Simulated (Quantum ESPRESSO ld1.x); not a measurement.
Values are calculated unless marked as measured or tabulated.
Tm I, configuration [Xe] 4f12.5 6s2 6p0.5 (fractional occupations, a model configuration). Code: ld1.x of Quantum ESPRESSO 7.5. Model: scalar-relativistic Kohn-Sham, revPBE, spin-unpolarised, spherical densities, point nucleus.

Normalised radial functions P(r) = r R(r), r in bohr:

```
   r/bohr * 4d, o 6s, + 6p (the largest magnitude, 1.47, reaches the edge; | marks zero, & curves that meet)
 0.004262                             &o
 0.005869                             &o
 0.008082                             &o
  0.01113                             &o
  0.01545                             &o
  0.02128                             o&
   0.0293                             o+*
  0.04035                            o|+  *
  0.05557                            o|+     *
  0.07653                            o+          *
   0.1054                            +o              *
   0.1463                            +| o            *
   0.2015                            +| o     *
   0.2775                      *     o|+
   0.3821       *                  o  | +
   0.5262  *                         o|+
   0.7246         *                  +|  o
    1.006                    *     +  |    o
    1.385                          &  |o
    1.908                        o    *+
    2.627                   o         *    +
    3.618                   o         *       +
    4.982                      o      *       +
    6.916                          o  *     +
    9.525                            o*  +
    13.12                             &+
    18.06                             &
```

4d: eigenvalue -176.64 eV, 1 radial node at r = 0.240 bohr, <r> = 0.571 bohr, 90 % of the charge inside 0.858 bohr. 6s: eigenvalue -4.830 eV, 5 radial nodes at r = 0.0241, 0.0956, 0.248, 0.576, 1.47 bohr, <r> = 3.75 bohr, 90 % of the charge inside 5.54 bohr. 6p: eigenvalue -1.664 eV, 4 radial nodes at r = 0.0861, 0.251, 0.623, 1.80 bohr, <r> = 5.37 bohr, 90 % of the charge inside 8.19 bohr.

The run behind this took 0.75 s on one thread (processor not recorded).
